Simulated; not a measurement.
Kinetic energies: the exact non-interacting value of the Kohn-Sham orbitals and orbital-free approximations, as 100 (|E| - |E exact|)/|E exact|, negative where the magnitude is too small. Species: Ac2+ [Rn] 7s1; Al2+ [Ne] 3s1; Ra2+ [Rn]; Rf4+ [Rn] 5f14. Calculated with a radial shooting solver on a logarithmic mesh with Libxc functionals: non-relativistic Kohn-Sham, exchange-only B88, spin-polarised, spherical densities, point nucleus. Every spin shell is full or empty, so the densities are truly spherical. Functionals are evaluated on that one density, not self-consistently.

functional          Ac2+     Al2+     Ra2+     Rf4+
exact (hartree)  23721.7  241.033  23093.9  34334.4
Thomas-Fermi       -4.45    -7.72    -4.46    -4.23
TF + vW/5          +2.38    +5.27    +2.39    +2.25
APBEK              +0.06    +0.27    +0.06    +0.06
revAPBEK           +0.19    +0.67    +0.19    +0.18
Perdew 92          -0.64    -0.49    -0.64    -0.62
Thakkar            -0.79    0.00    -0.79    -0.84
Pearson            -0.79    -1.84    -0.79    -0.75
LKT               +15.30   +33.39   +15.36   +14.43
PG1               +11.91   +27.26   +11.96   +11.22
DePristo-Kress     -0.19    +0.03    -0.19    -0.19

Time and hardware: 4 timed runs behind this needed 0.1 to 0.3 s of wall time each, on one thread (processor not recorded).
